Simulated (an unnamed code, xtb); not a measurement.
GFN2-xTB against PBE0-D3(BJ) for Pb2Br2, multiplicity 1. Each level is taken at its own relaxed geometries (xtb for GFN2-xTB; the unnamed code for the rest; where no basis is named, def2-TZVP with def2 ECPs; DFT functionals carry a dispersion term only where D3 is named).

The structure compared is the lowest at PBE0-D3(BJ) among those that both levels reach and that pass the checks made (modes over 15 cm⁻¹, clear bonding, no singlet with degenerate open orbitals and, where defined, T1 under 0.022 for singlets or 0.03 for open shells and <S²> within 0.1 of the pure value). Its geometry at PBE0-D3(BJ):

```xyz
4

Pb     0.9129    -0.7092    -1.1774
Pb    -0.9129    -0.7092     1.1774
Br    -1.4783     0.8320    -1.1470
Br     1.4783     0.8320     1.1470
```
Charge 0, spin multiplicity 1.

```tsv
quantity	GFN2-xTB	PBE0-D3(BJ)	GFN2-xTB − PBE0-D3(BJ)
planar, 4 bonds (2 Br with 2 neighbours, 2 Pb with 2 neighbours) (D2h) above three-dimensional, 5 bonds (2 Br with 2 neighbours, 2 Pb with 3 neighbours) (C2v) (kcal/mol)	31.2	37.7	-6.5
mean Br–Pb bond (Å)	2.786	2.845	-0.059
mean Pb–Pb bond (Å)	2.986	2.980	+0.006
highest mode (cm⁻¹)	185	180	+5
harmonic zero-point energy (kcal/mol)	1.12	1.05	+0.07
```

From some starts the two end differently, for example:
- trans-bent: GFN2-xTB gives network as at the start; a trans-bent chain Br–Pb–Pb–Br (C2h minimum); PBE0-D3(BJ) gives three-dimensional, 5 bonds (2 Br with 2 neighbours, 2 Pb with 3 neighbours) (C2v minimum, after following an imaginary mode, 0.0 kcal/mol above the structure compared).

Energy differences are electronic, without zero-point terms. The ab initio and DFT runs are restricted. Only some starts were tried; other isomers or loose complexes may lie lower. These singlets are restricted; the higher structures may have open shells. Modes are matched by rank, not by symmetry. 

PBE0-D3(BJ) is itself an approximate functional, so these are differences between two approximations. Differences are taken before rounding.
Spin–orbit coupling is left out, which matters for heavy atoms.
Bonds are judged by distance (1.2 times the sum of covalent radii, 1.32 for bridging hydrogen, 1.5 where pieces are held stiffly; atoms across a flat four-ring of two O, N, S or halogen bridges, and doubly bridged s-block atoms, are not joined).
